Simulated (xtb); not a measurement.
xtb input (GFN2-xTB):

```bash
xtb mol.xyz --gfn 2 --sp --chrg 0 --uhf 0
```
mol.xyz:
```
12

C      1.96845865    -0.10294907     0.01151639
C      0.54514900    -0.46544654    -0.29445849
O      0.21370753    -1.41894321    -0.95774381
C     -0.54514900     0.46544654     0.29445849
O     -0.21370753     1.41894321     0.95774381
C     -1.96845865     0.10294907    -0.01151639
H      2.18186872     0.90524642    -0.34909671
H      2.63766789    -0.82349551    -0.45157470
H      2.12208968    -0.07654720     1.09213855
H     -2.12208968     0.07654720    -1.09213855
H     -2.18186872    -0.90524642     0.34909671
H     -2.63766789     0.82349551     0.45157470
```

End of the output:

```
         :::::::::::::::::::::::::::::::::::::::::::::::::::::
         ::                     SUMMARY                     ::
         :::::::::::::::::::::::::::::::::::::::::::::::::::::
         :: total energy             -19.718851239363 Eh    ::
         :: gradient norm              0.014053283156 Eh/a0 ::
         :: HOMO-LUMO gap              2.116091505535 eV    ::
         ::.................................................::
         :: SCC energy               -19.938696793115 Eh    ::
         :: -> isotropic ES            0.044362938793 Eh    ::
         :: -> anisotropic ES          0.001728323799 Eh    ::
         :: -> anisotropic XC          0.005109675570 Eh    ::
         :: -> dispersion             -0.006171085983 Eh    ::
         :: repulsion energy           0.219845553752 Eh    ::
         :: add. restraining           0.000000000000 Eh    ::
         :: total charge               0.000000000000 e     ::
         :::::::::::::::::::::::::::::::::::::::::::::::::::::

           -------------------------------------------------
          |                Property Printout                |
           -------------------------------------------------

    * Orbital Energies and Occupations

         #    Occupation            Energy/Eh            Energy/eV
      -------------------------------------------------------------
         1        2.0000           -0.7334018             -19.9569
       ...           ...                  ...                  ...
         5        2.0000           -0.6195886             -16.8599
         6        2.0000           -0.5839959             -15.8913
         7        2.0000           -0.5743325             -15.6284
         8        2.0000           -0.5710778             -15.5398
         9        2.0000           -0.5466895             -14.8762
        10        2.0000           -0.5376148             -14.6292
        11        2.0000           -0.5131663             -13.9640
        12        2.0000           -0.4993019             -13.5867
        13        2.0000           -0.4909483             -13.3594
        14        2.0000           -0.4865869             -13.2407
        15        2.0000           -0.4807220             -13.0811
        16        2.0000           -0.4585466             -12.4777
        17        2.0000           -0.3968540             -10.7989 (HOMO)
        18                         -0.3190890              -8.6829 (LUMO)
        19                         -0.2164685              -5.8904
        20                          0.0181442               0.4937
        21                          0.1450897               3.9481
        22                          0.1524655               4.1488
        23                          0.1584942               4.3128
        24                          0.1648101               4.4847
        25                          0.1851278               5.0376
        26                          0.1945071               5.2928
        27                          0.2217713               6.0347
        28                          0.2350826               6.3969
       ...                                ...                  ...
        30                          0.6793077              18.4849
      -------------------------------------------------------------
                  HL-Gap            0.0777649 Eh            2.1161 eV
             Fermi-level           -0.3579715 Eh           -9.7409 eV

     #   Z          covCN         q      C6AA      α(0)
     1   6 C        3.752    -0.134    23.147     6.861
     2   6 C        2.806     0.216    23.437     7.931
     3   8 O        0.857    -0.329    20.311     6.042
     4   6 C        2.806     0.216    23.437     7.931
     5   8 O        0.857    -0.329    20.311     6.042
     6   6 C        3.752    -0.134    23.147     6.861
     7   1 H        0.924     0.086     1.917     2.165
     8   1 H        0.925     0.075     2.032     2.229
     9   1 H        0.924     0.086     1.917     2.165
    10   1 H        0.924     0.086     1.917     2.165
    11   1 H        0.924     0.086     1.917     2.165
    12   1 H        0.925     0.075     2.032     2.229

 Mol. C6AA /au·bohr⁶  :       1339.161012
 Mol. C8AA /au·bohr⁸  :      29920.766063
 Mol. α(0) /au        :         54.789312

Wiberg/Mayer (AO) data.
largest (>0.10) Wiberg bond orders for each atom

 ---------------------------------------------------------------------------
     #   Z sym  total        # sym  WBO       # sym  WBO       # sym  WBO
 ---------------------------------------------------------------------------
     1   6 C    3.992 --     2 C    1.025     8 H    0.981     7 H    0.950
                             9 H    0.950
     2   6 C    3.910 --     3 O    1.877     1 C    1.025     4 C    0.906
     3   8 O    2.091 --     2 C    1.877
     4   6 C    3.910 --     5 O    1.877     6 C    1.025     2 C    0.906
     5   8 O    2.091 --     4 C    1.877
     6   6 C    3.992 --     4 C    1.025    12 H    0.981    11 H    0.950
                            10 H    0.950
     7   1 H    0.993 --     1 C    0.950
     8   1 H    0.994 --     1 C    0.981
     9   1 H    0.993 --     1 C    0.950
    10   1 H    0.993 --     6 C    0.950
    11   1 H    0.993 --     6 C    0.950
    12   1 H    0.994 --     6 C    0.981
 ---------------------------------------------------------------------------

Topologies differ in total number of bonds
Writing topology from bond orders to xtbtopo.mol

molecular dipole:
                 x           y           z       tot (Debye)
 q only:        0.000      -0.000      -0.000
   full:        0.000      -0.000      -0.000       0.000
molecular quadrupole (traceless):
                xx          xy          yy          xz          yz          zz
 q only:        8.371       0.701      -6.009       0.796      -4.540      -2.362
  q+dip:        9.109       0.391      -6.902       0.570      -5.907      -2.207
   full:        8.390       0.498      -7.010       0.545      -7.090      -1.380

           -------------------------------------------------
          | TOTAL ENERGY              -19.718851239363 Eh   |
          | GRADIENT NORM               0.014053283156 Eh/α |
          | HOMO-LUMO GAP               2.116091505535 eV   |
           -------------------------------------------------

------------------------------------------------------------------------
Note: The following floating-point exceptions are signalling: IEEE_UNDERFLOW_FLAG IEEE_DENORMAL
normal termination of xtb
------------------------------------------------------------------------
 total:
 SCF:
```
